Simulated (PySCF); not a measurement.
Isomers of C6H10F2O, one conformer each; single-point electronic energies without zero-point terms and without any empirical dispersion term.

Computed with PySCF at CAM-B3LYP/def2-SVPD, non-relativistic, each on one gas-phase PBE0-D3(BJ)/def2-SVP geometry that isn't relaxed in the solvent. The solvent is an IEF-PCM continuum (Bondi radii, 1.10 Å for H, scaled by 1.2). Only the electrostatic response of the medium enters.

```csv
isomer,"relative energy, gas (kcal/mol)",dipole (D)
`CCC(F)(CC)C(=O)F`,0.0,2.63
`F[C@@H]1CCCOC[C@H]1F`,17.3,3.73
```

Task: How do the relative energies look in chloroform (ε = 4.711)?

Result: 
| isomer | relative energy, solvent (kcal/mol) | E(solvent) − E(gas) (kcal/mol) | dipole in solvent (D) |
| --- | --- | --- | --- |
| `CCC(F)(CC)C(=O)F` | 0.0 | -3.5 | 3.15 |
| `F[C@@H]1CCCOC[C@H]1F` | 15.6 | -5.3 | 4.49 |

The order is unchanged. Conformers: `[CH3:1][CH2:2][C:3]([F:4])([CH2:5][CH3:6])[C:7](=[O:8])[F:9]` with C1–C2–C3–F4 -56°, C2–C3–C5–C6 176°, C2–C3–C7–O8 64°; `[F:1][C@@H:2]1[CH2:3][CH2:4][CH2:5][O:6][CH2:7][C@H:8]1[F:9]` with F1–C2–C3–C4 155°, C2–C3–C4–C5 67°, C3–C4–C5–O6 -55°, C4–C5–O6–C7 80°. `F[C@@H]1CCCOC[C@H]1F` gains most from the continuum, and it has the largest gas-phase dipole. The gains span 1.8 kcal/mol, the gas-phase energies 17.3 kcal/mol.

Cost: 4 timed runs behind this (TDDFT CAM-B3LYP/def2-SVPD; inputs of 19 atoms) needed 85 s to 7.6 min of wall time each, on one thread of Arm Neoverse V2 (where recorded). Some hosts were shared with other jobs, which can slow a run.
